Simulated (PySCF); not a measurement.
All values below come from TPSSh-D3(BJ)/def2-TZVP // BP86-D3(BJ)/def2-SVP (PySCF). Gas-phase values, no solvent. One relaxed conformer stands for a flexible species; it need not be the lowest. 

Reference species: [W(=O)2(OCH3)2] (neutral, multiplicity 1).

```yaml
mean_distance_from_the_central_atom_to_its_bonded_neighbours: 1.810 Å
HOMO–LUMO gap: 5.67 eV
```

Changed species: [V(=O)(OCH3)3] (M = V, oxo; the reference has M = W, dioxo).

What does the change do to the mean distance from the central atom to its bonded neighbours and HOMO–LUMO gap?

the mean distance from the central atom to its bonded neighbours falls by 0.088 Å, to 1.722 Å; the HOMO–LUMO gap falls by 0.96 eV, to 4.71 eV.
